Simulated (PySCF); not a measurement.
AcS: frontier orbitals

TPSSh at R = 2.493 Å; basis Ac ANO-RCC-VDZP, S ANO-RCC-VDZP; spin-free X2C with a Gaussian nucleus; PySCF 2.14. State: doublet, about 0.1 electrons in the 5f shell (Mulliken). Only the outer orbitals are listed, counted within each symmetry.

```json
{"spin": "α", "orbital": "18σ", "occ.": "1", "ε (eV)": "-21.42", "on Ac (%)": "89", "main shells (%)": "89 Ac p, 8 S s"}
{"spin": "α", "orbital": "10π", "occ.": "1", "ε (eV)": "-21.21", "on Ac (%)": "100", "main shells (%)": "100 Ac p"}
{"spin": "α", "orbital": "10π", "occ.": "1", "ε (eV)": "-21.21", "on Ac (%)": "100", "main shells (%)": "100 Ac p"}
{"spin": "α", "orbital": "19σ", "occ.": "1", "ε (eV)": "-15.05", "on Ac (%)": "15", "main shells (%)": "85 S s, 8 Ac p"}
{"spin": "α", "orbital": "20σ", "occ.": "1", "ε (eV)": "-5.71", "on Ac (%)": "26", "main shells (%)": "72 S p, 13 Ac d, 10 Ac s"}
{"spin": "α", "orbital": "11π", "occ.": "1", "ε (eV)": "-5.52", "on Ac (%)": "25", "main shells (%)": "74 S p, 21 Ac d"}
{"spin": "α", "orbital": "11π", "occ.": "1", "ε (eV)": "-5.52", "on Ac (%)": "25", "main shells (%)": "74 S p, 21 Ac d"}
{"spin": "α", "orbital": "21σ", "occ.": "1", "ε (eV)": "-4.14", "on Ac (%)": "99", "main shells (%)": "75 Ac s, 19 Ac d"}
{"spin": "α", "orbital": "5δ", "occ.": "0", "ε (eV)": "-2.27", "on Ac (%)": "100", "main shells (%)": "99 Ac d"}
{"spin": "α", "orbital": "5δ", "occ.": "0", "ε (eV)": "-2.27", "on Ac (%)": "100", "main shells (%)": "99 Ac d"}
{"spin": "α", "orbital": "12π", "occ.": "0", "ε (eV)": "-1.77", "on Ac (%)": "94", "main shells (%)": "51 Ac p, 42 Ac d"}
{"spin": "β", "orbital": "18σ", "occ.": "1", "ε (eV)": "-21.29", "on Ac (%)": "89", "main shells (%)": "89 Ac p, 8 S s"}
{"spin": "β", "orbital": "10π", "occ.": "1", "ε (eV)": "-21.02", "on Ac (%)": "100", "main shells (%)": "100 Ac p"}
{"spin": "β", "orbital": "10π", "occ.": "1", "ε (eV)": "-21.02", "on Ac (%)": "100", "main shells (%)": "100 Ac p"}
{"spin": "β", "orbital": "19σ", "occ.": "1", "ε (eV)": "-15.05", "on Ac (%)": "15", "main shells (%)": "85 S s, 8 Ac p"}
{"spin": "β", "orbital": "20σ", "occ.": "1", "ε (eV)": "-5.63", "on Ac (%)": "25", "main shells (%)": "73 S p, 14 Ac d, 8 Ac s"}
{"spin": "β", "orbital": "11π", "occ.": "1", "ε (eV)": "-5.52", "on Ac (%)": "23", "main shells (%)": "77 S p, 19 Ac d"}
{"spin": "β", "orbital": "11π", "occ.": "1", "ε (eV)": "-5.52", "on Ac (%)": "23", "main shells (%)": "77 S p, 19 Ac d"}
{"spin": "β", "orbital": "21σ", "occ.": "0", "ε (eV)": "-2.93", "on Ac (%)": "99", "main shells (%)": "80 Ac s, 14 Ac d"}
{"spin": "β", "orbital": "5δ", "occ.": "0", "ε (eV)": "-1.66", "on Ac (%)": "100", "main shells (%)": "99 Ac d"}
{"spin": "β", "orbital": "5δ", "occ.": "0", "ε (eV)": "-1.66", "on Ac (%)": "100", "main shells (%)": "99 Ac d"}
```

**Question.** Which are the highest filled and the lowest empty level, where do they sit, and how wide is the gap?

**Answer.** Highest filled α 21σ at -4.14 eV (in %: 75 Ac s, 19 Ac d); lowest empty β 21σ at -2.93 eV (in %: 80 Ac s, 14 Ac d); the gap at TPSSh is 1.21 eV.

```
bond order (Mayer)                              : 2.33
⟨S²⟩                                            : 0.752
charge on Ac (Mulliken, basis-dependent)        : 0.48
charge on Ac (Löwdin, basis-dependent)          : -0.06
dipole moment (positive dipole means Ac(−)S(+)) : -7.22 D
```

Spin–orbit coupling is left out, which matters for elements this heavy, above all for dissociation energies. The state is the lowest single determinant that the PBE0 search found; with open d or f shells the true ground state can be another one.
